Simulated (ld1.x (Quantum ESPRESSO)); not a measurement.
**Am (Z = 95): TM pseudisation with PBE, scalar-relativistic reference atom.**

```
Element                 : Am (Z = 95)
Generator               : ld1.x (Quantum ESPRESSO) 7.5
Type                    : norm-conserving Troullier–Martins (Kleinman–Bylander form)
Functional              : PBE
Relativity              : scalar-relativistic
Frozen core             : [Xe] 4f14 5d10
Valence charge          : 17
Reference configuration : 5f7 6s2 6p6 6d0 7s1 7p0 (charge +1)
Partial waves           : 6s (bound): rc 1.50 bohr; 6p (bound): rc 3.05 bohr; 5f (bound): rc 1.00 bohr; 6d (bound, empty): rc 2.40 bohr
Local potential         : the d channel
Core correction         : a·sin(br)/r model core inside 0.80 bohr
```

Occupied shells without a wave of their own: 7s. They enter only through the test configuration that unscreens the potential, and ld1.x also counts them in the model core charge.

All-electron outer shells of the reference configuration (PBE, scalar-relativistic, ld1.x):

```json
{"shell": "5p", "level (eV)": "-239.00", "outermost node (bohr)": "0.39", "outermost maximum (bohr)": "0.67"}
{"shell": "5d", "level (eV)": "-117.42", "outermost node (bohr)": "0.41", "outermost maximum (bohr)": "0.75"}
{"shell": "6s", "level (eV)": "-57.16", "outermost node (bohr)": "0.73", "outermost maximum (bohr)": "1.26"}
{"shell": "6p", "level (eV)": "-29.20", "outermost node (bohr)": "0.83", "outermost maximum (bohr)": "1.52"}
{"shell": "7s", "level (eV)": "-9.03", "outermost node (bohr)": "1.65", "outermost maximum (bohr)": "3.27"}
{"shell": "5f", "level (eV)": "-8.81", "outermost node (bohr)": "0.41", "outermost maximum (bohr)": "0.96"}
{"shell": "6d", "level (eV)": "-6.73", "outermost node (bohr)": "1.01", "outermost maximum (bohr)": "2.33"}
{"shell": "7p", "level (eV)": "-5.08", "outermost node (bohr)": "2.11", "outermost maximum (bohr)": "4.46"}
```

What the tests gave:

* Cutoffs needed: 200 Ry and 230 Ry (the cutoffs (Ry, on a coarse ladder) from which the occupation-weighted sum of valence levels, in a spherical-Bessel basis at the reference potential, stays within 10 and 1 mRy of its value at 400 Ry)
* Ghost test: no extra level below or beside the all-electron valence levels (s, p, f, d tested) (spherical-Bessel basis up to 400 Ry, 20 bohr box)
* Largest excitation error: -1463 meV (all-electron minus pseudo) for 5f5 6s2 6p6 6d0 7s0 7p0, out of 7 test configurations

The potential misses its own reference levels by up to 0.4 eV. ld1.x takes every shell without a wave as core, so the model core holds the 7s electrons as well and exchange and correlation see them twice. This cancels in the reference configuration, but the file is broken for other ones, and its errors say nothing about a proper core correction.

Generation and tests took about 2.6 s on one core of a shared server CPU.
